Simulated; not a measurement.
Kinetic energies: the exact non-interacting value of the Kohn-Sham orbitals and orbital-free approximations, in hartree. Species: Mo+ [Kr] 4d5; Hs+ [Rn] 5f14 6d5 7s2. All-electron calculation, non-relativistic Kohn-Sham, exchange-only B88, spin-polarised, spherical densities, point nucleus. Program: a radial shooting solver on a logarithmic mesh with Libxc functionals. Every spin shell is full or empty, so the densities are truly spherical. Functionals are evaluated on that one density, not self-consistently.

| functional | Mo+ | Hs+ |
|---|---|---|
| exact | 3975.36 | 37553.9 |
| Thomas-Fermi | 3753.7 | 35985 |
| TF + vW/5 | 4103.9 | 38388 |
| LC94 | 3978.3 | 37570 |
| APBEK | 3980.9 | 37575 |
| revAPBEK | 3988.7 | 37619 |
| Perdew 92 | 3948.6 | 37322 |
| Thakkar | 3955.3 | 37235 |
| Pearson | 3936.8 | 37274 |
| LKT | 4791.8 | 42896 |
| PG1 | 4618.8 | 41707 |
| Ernzerhof | 3960.6 | 37387 |

Cost: of two timed runs behind this, the shorter took 0.26 s of wall time and the longer 0.44 s, on one thread (processor not recorded).
